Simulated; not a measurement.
`CC(C)(C)[CH2][In]([Cl])[Cl]` + `C[SiH](C)C` → `C[Si](C)(C)[CH2][In]([Cl])[Cl]` + `CC(C)C`  (formal exchange of groups at a C–C bond)

Gas-phase electronic energies from the program, PBE0-D4/def2-TZVP geometries. CBS: MP2 limit from def2 TZ/QZ plus the TZ coupled-cluster correction, frozen cores. DFT in def2-TZVPP. B3LYP here is the variant with VWN-RPA as its local correlation; programs differ in this. def2 core potentials past Kr. For In outer-core shells are correlated without core-valence functions, which leaves a few kJ/mol of doubt a bond. One conformer a species, not always the lowest.

(1) Is it downhill or uphill in electronic energy at CCSD(T)/CBS, and by how much? (Estimate.)

(2) What do these levels give: B3LYP-D4, r2SCANh-D4, r2SCAN0-D4, BHLYP-D4, B2PLYP, SCS-MP2/def2-TZVPP? (An estimate is asked.)

Largest T1 diagnostic among the species: 0.011.

## Answers

(1) The calculation gave: Downhill: ΔE = -51.9 kJ/mol.

(2) The calculation gave: B3LYP-D4 -54.5, r2SCANh-D4 -55.2, r2SCAN0-D4 -55.7, BHLYP-D4 -57.2, B2PLYP -53.3, SCS-MP2/def2-TZVPP -48.2 kJ/mol.

At CCSD(T), def2-SVP lies +12.5 kJ/mol from the extrapolated value and def2-TZVPP +2.7 kJ/mol. In def2-TZVPP, CCSD(T) changes the Hartree–Fock value by +9.2 kJ/mol (the triples alone add +1.5 kJ/mol) and MP2 changes it by +9.9 kJ/mol. Leaving LDA and LC-ωPBE aside and taking each functional with its dispersion term where it has one, the values, not all of them listed here, spread over 7.0 kJ/mol, from BHLYP-D4 to revPBE-D4. LDA lies +10.2 kJ/mol from PBE without D4.

Wall times of runs on species here (14 to 19 atoms): LC-wPBE/def2-TZVPP single point (3 runs), 1.4 to 6.5 s each on 4 threads, plus one NVIDIA H100 GPU for 2 of the runs; PBE0-D4/def2-TZVP vibrational analysis (2 runs), 83 s to 4.1 min each on 4 threads. They ran on AMD EPYC 7R13 or Intel Xeon 6975P-C (where recorded). Some hosts and some GPUs were shared, and the program was a development build.
